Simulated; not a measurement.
Reaction (formal exchange of groups at a C–O bond): `COCOC(C)=O` + `C=C` → `C=CCOC(C)=O` + CH₃OH

Calculated with an electronic-structure code (gas phase, PBE0-D4/def2-TZVP geometries, no zero-point term in ΔE). CCSD(T)/CBS is the MP2 limit (def2-TZVPP, def2-QZVPP) plus CCSD(T) − MP2 in def2-TZVPP, frozen cores. This one scheme is used for every species. Functionals use def2-TZVPP. B3LYP here is the variant with VWN-RPA as its local correlation; programs differ in this. One conformer a species, not always the lowest.

```tsv
level	ΔE (kJ/mol)	difference from CCSD(T)/CBS
PBE-D4	-19.7	2.2
r2SCAN-D4	-16.9	5.0
PBE0-D4	-21.1	0.8
B3LYP-D4	-17.0	4.9
ωB97X-V	-15.7	6.2
ωB97M-V	-17.5	4.4
B2PLYP	-18.6	3.3
PBE	-20.2	1.7
r2SCAN	-17.0	4.9
PBE0	-21.6	0.3
B3LYP	-17.7	4.2
HF/def2-TZVPP	-14.0	7.9
MP2/def2-TZVPP	-23.3	-1.4
SCS-MP2/def2-TZVPP	-20.7	1.2
CCSD/def2-TZVPP	-18.8	3.1
CCSD(T)/def2-TZVPP	-18.2	3.7
HF/def2-QZVPP	-14.5	7.4
MP2/def2-QZVPP	-25.6	-3.7
SCS-MP2/def2-QZVPP	-23.0	-1.1
HF/CBS(def2)	-14.5	7.4
MP2/CBS(def2)	-27.0	-5.1
CCSD/CBS(def2)	-22.5	-0.6
CCSD(T)/CBS	-21.9	0
```

Largest T1 diagnostic among the species: 0.014.

In def2-TZVPP, CCSD(T) changes the Hartree–Fock value by −4.2 kJ/mol (the triples alone add +0.6 kJ/mol) and MP2 changes it by −9.3 kJ/mol.

CCSD(T)/CBS has its own doubt, a few kJ/mol and more with outer-core shells, so smaller differences from it don't rank the levels.

Wall-clock times of runs on species here (6 to 15 atoms): PBE0-D4/def2-TZVPP single point (4 runs), 0.5 to 4.8 s each on 2 threads, plus one NVIDIA H100 GPU for 2 of the runs; CCSD(T)/def2-QZVPP single point (2 runs), 7 to 87 s each on 2 threads, plus one NVIDIA H100 GPU for one of the runs. The processor was AMD EPYC 7R13 (where recorded). Some hosts and some GPUs were shared with other jobs. The program was a development build.
